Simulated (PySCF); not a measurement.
# Telling isomers of C6H9FO2 apart by NMR

[PySCF: PBE0/pcSseg-1 with gauge-including orbitals; geometry: PBE0-D3(BJ)/def2-SVP; in vacuum; single conformer; fast rotation and ring inversion assumed for equivalent nuclei; non-relativistic]

References, each an isolated molecule treated in the same way: TMS for ¹H, ¹³C. Splittings of carbon signals by F and P are missing where no couplings were computed. Where no couplings were computed, multiplicities follow the n + 1 count of equivalent neighbours, and m marks all less simple cases (inequivalent or close neighbours, rings, F or P nearby). Shifts are as computed. Against solution values, carbons near 30 ppm lie about +2 ppm off and those near 130 ppm about +5 ppm. Of 1211 compounds with measured shifts, 218 miss one by over three times the rms of a fit or turn the order of signals round; such compounds aren't used in these exercises.

(1) Tabulate the signals of `CO[C@@]1(F)C=COCC1`, `C[C@@H]1OCCC(=O)[C@H]1F` and their relative energies.

(2) What is the quickest way to tell CO[C@@]1(F)C=COCC1 from C[C@@H]1OCCC(=O)[C@H]1F?

Results:

(1) 
| SMILES | carbon types | δC | δH | E rel. (kcal/mol) |
| --- | --- | --- | --- | --- |
| CO[C@@]1(F)C=COCC1 | 1×C 2×CH 2×CH2 1×CH3 | 155.4, 107.8, 106.8, 64.3, 49.6, 32.7 | 6.47 (m, 1H), 4.98 (m, 1H), 4.06 (m, 1H), 3.96 (m, 1H), 3.42 (s, 3H), 1.84 (m, 1H), 1.67 (m, 1H) | 12.5 |
| C[C@@H]1OCCC(=O)[C@H]1F | 1×C 2×CH 2×CH2 1×CH3 | 205.1, 96.3, 79.9, 68.7, 44.7, 20.0 | 4.09 (m, 1H), 4.08 (m, 1H), 3.41 (m, 1H), 3.12 (m, 1H), 2.44 (m, 1H), 2.05 (m, 1H), 1.45 (d, 3H) | 0.0 |

Energies are electronic energies at PBE0/pcSseg-1 on these geometries, without zero-point or thermal terms, each for the one conformer computed, which needn't be the lowest.

(2) Both give the same number of carbon signals, with the same numbers of each carbon type, so the positions decide. The first has an allylic fully substituted sp3 carbon bonded to F and O (C) at 106.8 ppm, the second a ketone carbonyl carbon (C) at 205.1 ppm. Their most deshielded carbons lie at 155.4 and 205.1 ppm. In the proton spectra the most deshielded non-exchanging signals are 6.47 (m, 1H) and 4.09 (m, 1H).

Run times: of two timed runs behind this (PBE0/pcSseg-1 NMR shielding; inputs of 18 atoms), the shorter needed 22 s of wall time and the longer 52 s, on one thread of Arm Neoverse N1 or Intel Xeon 6975P-C. The hosts were shared with other jobs.
